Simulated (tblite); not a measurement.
Here is a computed GFN2-xTB geometry (Å):
```
atom  x, y, z in Å
C1     3.2575   -1.4966   -0.8948
C2     2.4224   -0.6895   -0.5882
C3     1.4850    0.3115   -0.2272
C4     1.9604    1.5919   -0.0856
P5     1.0116    2.9959    0.3521
C6    -0.5299    2.2703    0.5173
C7    -0.8502    0.9143    0.3303
C8    -2.1881    0.4894    0.5089
C9    -2.5500   -0.8163    0.3387
C10   -1.5879   -1.7700   -0.0228
C11   -0.2852   -1.3947   -0.2038
C12    0.1209   -0.0560   -0.0338
H13    3.9758   -2.2128   -1.1627
H14    3.0170    1.7602   -0.2576
H15   -1.3449    2.9291    0.7951
H16   -2.9264    1.2286    0.7862
H17   -3.5769   -1.1207    0.4800
H18   -1.8819   -2.8005   -0.1568
H19    0.4609   -2.1247   -0.4828
```

Charge 0, singlet.

(1) Read off the bonds between heavy atoms and their formal orders.

(2) Which species is it?

(3) Name the point group.

(4) Which rings does it hold (smallest set)?

(5) Classify the heavy atoms.

(6) What is the arrangement about C10?

(7) What is the arrangement about C4?

Answers

(1) C1–C2 1.20 Å (triple); C2–C3 1.42 Å (single); C3–C4 1.37 Å (aromatic); C4–P5 1.75 Å (aromatic); P5–C6 1.71 Å (aromatic); C6–C7 1.41 Å (aromatic); C7–C8 1.41 Å (aromatic); C8–C9 1.37 Å (aromatic); C9–C10 1.40 Å (aromatic); C10–C11 1.37 Å (aromatic); C11–C12 1.41 Å (aromatic); C3–C12 1.43 Å (aromatic); C7–C12 1.42 Å (aromatic). Bonds to hydrogen (Å): C1–H13 1.05; C4–H14 1.08; C6–H15 1.08; C8–H16 1.08; C9–H17 1.08; C10–H18 1.08; C11–H19 1.08. The orders are those of one drawing; other resonance forms can be drawn.

(2) `C#Cc1cpcc2ccccc12`, C11H7P. Among its features: alkyne and benzene ring.

(3) Cs (every atom within 0.08 Å of its image).

(4) C3–C4–P5–C6–C7–C12 (6 members, 0.00 Å rms from planarity); C7–C8–C9–C10–C11–C12 (6 members, 0.00 Å rms from planarity).

(5) C1: terminal alkyne carbon; C2: alkyne carbon; C3: substituted aromatic carbon; C4: aromatic CH carbon; P5: phosphorus bonded to 2 C; C6: aromatic CH carbon; C7: ring-fusion aromatic carbon; C8: aromatic CH carbon; C9: aromatic CH carbon; C10: aromatic CH carbon; C11: aromatic CH carbon; C12: ring-fusion aromatic carbon.

(6) It has 3 neighbours (C9, C11, H18) and is planar (angles 120.3°, 120.1° and 119.6°, sum 360.0°, 0.00 Å off the plane of its three neighbours).

(7) It has 3 neighbours (C3, P5, H14) and is planar (angles 125.9°, 117.8° and 116.3°, sum 360.0°, 0.00 Å off the plane of its three neighbours).

The GFN2-xTB geometry optimisation behind this (19 atoms in its input) needed 0.36 s of wall time on one thread of Arm Neoverse V1, with a peak memory of 0.18 GiB. The host was shared with other jobs.
